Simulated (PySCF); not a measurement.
A GIAO shielding run with PySCF 2.14 (density fitting, non-relativistic, gas phase) on `CCC[SiH2]O[SiH](O)O`, C$_{3}$H$_{12}$O$_{3}$Si$_{2}$:

```
$ OMP_NUM_THREADS=1 python probes_run.py task.json out

{"job": {"kind": "nmr", "xc": "PBE0", "basis": "pcSseg-1"}, "charge": 0, "multiplicity": 1}
C     -2.725917     1.137432    -0.339973
C     -1.474409     0.289470    -0.538979
C     -1.280814    -0.718430     0.593719
Si     0.280476    -1.782127     0.397644
O      1.618741    -0.867786     0.359000
Si     2.588112     0.373942     0.005818
O      1.741215     1.602749    -0.618539
O      3.678833    -0.045296    -1.126930
H     -2.665489     1.691129     0.594842
H     -3.614168     0.508565    -0.307107
H     -2.840598     1.851668    -1.152765
H     -0.600506     0.940150    -0.588692
H     -1.548937    -0.241877    -1.490874
H     -2.159918    -1.363836     0.652412
H     -1.237040    -0.173205     1.539615
H      0.497798    -2.644932     1.561258
H      0.248418    -2.544641    -0.855419
H      3.207187     0.746797     1.264343
H      2.130373     2.117972    -1.319602
H      4.151495    -0.867066    -1.042504
```

Hardware: 1 thread of an Arm Neoverse N1, shared host. The job also computes population analyses, field gradients.

**Question.** How large is the calculation?

**Answer.** 82 electrons, 210 basis functions and 1138 auxiliary functions.

**Question.** How long does it take, and how much memory does it need?

**Answer.** 74 s of wall time, with 14 SCF cycles and 4 response iterations; peak memory 0.95 GiB. Times on a shared host scatter by some tens of per cent.
